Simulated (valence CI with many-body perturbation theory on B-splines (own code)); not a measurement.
## E1 line list for Th LXXXIV

Calculated by relativistic CI+MBPT: five valence electrons over a frozen Dirac-Fock core [He], a basis of 11 s, 11 p, 10 d, 8 f, 5 g, 2 h functions for each j, with the one-electron correlation potential Σ1 (screened to all orders), the two-electron term Σ2, the three-electron term Σ3, Breit, model QED; selected single and double excitations, second order for the rest, scaled by the run's own slope (own B-spline code, finite nucleus).

No measured spectrum was set against this ion. As an estimate, large intervals hold to a few tenths of a per cent, small ones and those within an open d or f shell to about a per cent. Among the levels kept, up to 7100 cm⁻¹ of a level comes from second order outside the variational space, and about a tenth of that is noise between levels of different J, which matters for small intervals.

Lines 1 to 50 of 600 in falling wavelength, among levels below 22264 eV, chosen from the strongest by gf and those to the six lowest levels. Wavelengths and rates use the calculated energies. Electric multipoles are in the length gauge, E1 and E2 with the static RPA response of the core. Weak lines are less certain than strong ones. Lines between different terms over intervals too small for the method are left out, as are lines whose strength nearly cancels. Where a level lies close to another of its J and parity, the split of strength between their lines is uncertain. The highest levels of a list are the least certain.

Levels are named by their leading jj configuration (3d3/2^4 stands for four electrons in 3d with j = 3/2), which in mixed levels can hold well under half, so a name can repeat and another be missing. Letters in brackets count levels of one name in rising energy.

```csv
λ vac (nm),Upper,Lower,A (s⁻¹),S (a.u.)
77.38,(2s^2 2p1/2^2 5g9/2) J=9/2,(2s^2 2p1/2^2 5f7/2) J=7/2,1.38e+08,3.16e-01
46.62,(2s^2 2p1/2^2 5g7/2) J=7/2,(2s^2 2p1/2^2 5f5/2) J=5/2,6.07e+08,2.43e-01
34.36,(2s^2 2p1/2^2 5f7/2) J=7/2,(2s^2 2p1/2^2 5d5/2) J=5/2,2.69e+09,4.31e-01
18.06,(2s^2 2p1/2^2 5f5/2) J=5/2,(2s^2 2p1/2^2 5d3/2) J=3/2,1.72e+10,3.00e-01
17.57,(2s^2 2p1/2^2 4f7/2) J=7/2,(2s^2 2p1/2^2 4d5/2) J=5/2,5.63e+09,1.21e-01
15.75,(2s^2 2p1/2^2 5d5/2) J=5/2,(2s^2 2p1/2^2 5p3/2) J=3/2,3.34e+10,3.87e-01
9.342,(2s^2 2p1/2^2 4f5/2) J=5/2,(2s^2 2p1/2^2 4d3/2) J=3/2,3.48e+10,8.39e-02
7.982,(2s^2 2p1/2^2 4d5/2) J=5/2,(2s^2 2p1/2^2 4p3/2) J=3/2,9.32e+10,1.40e-01
5.956,(2s 2p1/2 2p3/2^2 3p1/2) J=5/2 [b],(2s 2p1/2 2p3/2^2 3s) J=7/2,3.53e+10,2.21e-02
5.138,(2s^2 2p1/2^2 5d3/2) J=3/2,(2s^2 2p1/2^2 5p1/2) J=1/2,7.67e+11,2.05e-01
4.961,(2s^2 2p1/2^2 5p3/2) J=3/2,(2s^2 2p1/2^2 5s) J=1/2,9.15e+11,2.21e-01
3.453,(2s^2 2p3/2^2 3d5/2) J=5/2 [a],(2s^2 2p3/2^2 3p3/2) J=3/2 [a],1.15e+11,1.40e-02
3.444,(2s 2p1/2 2p3/2^2 3d5/2) J=7/2 [b],(2s 2p1/2 2p3/2^2 3p3/2) J=5/2 [b],1.48e+11,2.39e-02
3.432,(2s 2p1/2 2p3/2^2 3d5/2) J=11/2,(2s 2p1/2 2p3/2^2 3p3/2) J=9/2,2.37e+11,5.68e-02
3.417,(2s 2p1/2^2 2p3/2 3d5/2) J=9/2,(2s 2p1/2^2 2p3/2 3p3/2) J=7/2,2.55e+11,5.03e-02
3.391,(2s 2p1/2^2 2p3/2 3d5/2) J=7/2 [a],(2s 2p1/2^2 2p3/2 3p3/2) J=5/2 [a],2.38e+11,3.67e-02
3.386,(2s 2p1/2 2p3/2^2 3d5/2) J=7/2 [e],(2s 2p1/2 2p3/2^2 3p3/2) J=5/2 [e],2.46e+11,3.78e-02
3.380,(2s 2p1/2^2 2p3/2 3d5/2) J=3/2 [b],(2s 2p1/2^2 2p3/2 3p3/2) J=1/2 [b],2.07e+11,1.58e-02
3.374,(2s^2 2p3/2^2 3d5/2) J=9/2,(2s^2 2p3/2^2 3p3/2) J=7/2,8.96e+10,1.70e-02
3.371,(2s 2p1/2 2p3/2^2 3d5/2) J=9/2 [b],(2s 2p1/2 2p3/2^2 3p3/2) J=7/2 [b],2.16e+11,4.08e-02
3.362,(2s^2 2p1/2 2p3/2 3d5/2) J=7/2 [b],(2s^2 2p1/2 2p3/2 3p3/2) J=5/2 [b],1.84e+11,2.75e-02
3.359,(2s 2p1/2^2 2p3/2 3d5/2) J=5/2 [b],(2s 2p1/2^2 2p3/2 3p3/2) J=3/2 [b],2.48e+11,2.79e-02
3.358,(2s^2 2p1/2 2p3/2 3d5/2) J=5/2 [b],(2s^2 2p1/2 2p3/2 3p3/2) J=3/2 [b],1.42e+11,1.59e-02
3.341,(2s^2 2p1/2 2p3/2 3d5/2) J=7/2 [a],(2s^2 2p1/2 2p3/2 3p3/2) J=5/2 [a],2.30e+11,3.39e-02
3.340,(2s 2p1/2 2p3/2^2 3d5/2) J=9/2 [a],(2s 2p1/2 2p3/2^2 3p3/2) J=7/2 [a],2.85e+11,5.24e-02
3.338,(2s 2p1/2 2p3/2^2 3d5/2) J=5/2 [d],(2s 2p1/2 2p3/2^2 3p3/2) J=3/2 [d],1.90e+11,2.10e-02
3.328,(2s^2 2p3/2^2 3d5/2) J=7/2,(2s^2 2p3/2^2 3p3/2) J=5/2,1.06e+11,1.55e-02
3.325,(2s 2p1/2 2p3/2^2 3d5/2) J=7/2 [a],(2s 2p1/2 2p3/2^2 3p3/2) J=5/2 [a],2.27e+11,3.30e-02
3.322,(2s 2p1/2^2 2p3/2 3d5/2) J=7/2 [b],(2s 2p1/2^2 2p3/2 3p3/2) J=5/2 [b],3.03e+11,4.38e-02
3.319,(2s 2p1/2 2p3/2^2 3d5/2) J=7/2 [c],(2s 2p1/2 2p3/2^2 3p3/2) J=5/2 [c],2.56e+11,3.70e-02
3.311,(2s 2p1/2 2p3/2^2 3d5/2) J=7/2 [d],(2s 2p1/2 2p3/2^2 3p3/2) J=5/2 [d],2.34e+11,3.35e-02
3.309,(2s^2 2p3/2^2 3d5/2) J=5/2 [b],(2s^2 2p3/2^2 3p3/2) J=3/2 [b],2.27e+11,2.43e-02
3.307,(2s^2 2p1/2^2 3d5/2) J=5/2,(2s^2 2p1/2^2 3p3/2) J=3/2,3.03e+11,3.24e-02
3.301,(2s 2p1/2 2p3/2^2 3d5/2) J=5/2 [b],(2s 2p1/2 2p3/2^2 3p3/2) J=5/2 [b],1.34e+11,1.43e-02
3.286,(2s 2p1/2 2p3/2^2 3d5/2) J=5/2 [c],(2s 2p1/2 2p3/2^2 3p3/2) J=3/2 [c],2.95e+11,3.11e-02
3.286,(2s^2 2p1/2 2p3/2 3d5/2) J=9/2,(2s^2 2p1/2 2p3/2 3p3/2) J=7/2,3.05e+11,5.34e-02
3.277,(2s 2p1/2 2p3/2^2 3d5/2) J=9/2 [c],(2s 2p1/2 2p3/2^2 3p3/2) J=7/2 [c],3.13e+11,5.44e-02
3.254,(2s 2p1/2 2p3/2^2 3d5/2) J=3/2 [d],(2s 2p1/2 2p3/2^2 3p3/2) J=1/2 [c],2.10e+11,1.43e-02
3.245,(2s 2p1/2 2p3/2^2 3d5/2) J=5/2 [e],(2s 2p1/2 2p3/2^2 3p3/2) J=3/2 [e],1.28e+11,1.30e-02
3.244,(2s 2p1/2^2 2p3/2 3d5/2) J=5/2 [a],(2s 2p1/2^2 2p3/2 3p3/2) J=3/2 [a],1.73e+11,1.75e-02
3.207,(2s 2p1/2 2p3/2^2 3d5/2) J=11/2,(2s^2 2p3/2^2 3d5/2) J=9/2,6.32e+10,1.23e-02
3.195,(2s^2 2p1/2 2p3/2 3d5/2) J=5/2 [a],(2s^2 2p1/2 2p3/2 3p3/2) J=3/2 [a],2.15e+11,2.08e-02
3.170,(2s 2p1/2 2p3/2^2 3p3/2) J=7/2 [b],(2s^2 2p3/2^2 3p3/2) J=5/2,1.63e+11,2.05e-02
3.156,(2s 2p1/2 2p3/2^2 3p3/2) J=9/2,(2s^2 2p3/2^2 3p3/2) J=7/2,2.67e+11,4.15e-02
2.949,(2s 2p1/2 2p3/2^2 3d5/2) J=5/2 [a],(2s 2p1/2 2p3/2^2 3p3/2) J=5/2 [a],1.59e+11,1.20e-02
2.907,(2s^2 2p3/2^2 3d5/2) J=5/2 [a],(2s^2 2p3/2^2 3p3/2) J=5/2,1.73e+11,1.26e-02
2.703,(2s 2p1/2^2 2p3/2^2) J=5/2,(2s^2 2p1/2 2p3/2^2) J=5/2,3.47e+10,2.03e-03
2.582,(2s 2p1/2^2 2p3/2^2) J=5/2,(2s^2 2p1/2 2p3/2^2) J=3/2,4.81e+10,2.45e-03
2.573,(2s^2 2p1/2^2 4d3/2) J=3/2,(2s^2 2p1/2^2 4p1/2) J=1/2,2.21e+12,7.42e-02
2.498,(2s^2 2p1/2^2 4p3/2) J=3/2,(2s^2 2p1/2^2 4s) J=1/2,2.80e+12,8.61e-02
```

The run behind this took 2.5 min of wall time on one thread of Arm Neoverse V2. The host was shared with other jobs.
